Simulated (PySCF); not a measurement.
Al(Me)(OH)2(OH2) (CH7AlO3), SMILES O.[CH3][Al]([OH])[OH] (of its parts, which are bonded in the computed structure), neutral, multiplicity 1.

The structure is a stationary point at PBE0-D3(BJ)/def2-SVP. One conformer was computed; it need not be the lowest.

Vertical ionisation energy (IE) and electron affinity (EA) in eV. Rows of orbital energies are one-electron estimates. Where ΔSCF, EOM or ADC give a negative EA the extra electron is unbound and the value depends on the basis.

| level | IE | EA |
|---|---|---|
| −ε(HOMO), −ε(LUMO), HF/def2-TZVP (PySCF) | 11.00 | -2.93 |
| −ε(HOMO), −ε(LUMO), PBE/def2-TZVP (PySCF) | ___ | ___ |

**Question.** Some entries are withheld; supply them. (The exact figures need the calculation; the answer reports its results.)

**Answer.** 
- −ε(HOMO), −ε(LUMO), PBE/def2-TZVP (PySCF), IE: 6.21
- −ε(HOMO), −ε(LUMO), PBE/def2-TZVP (PySCF), EA: 0.59
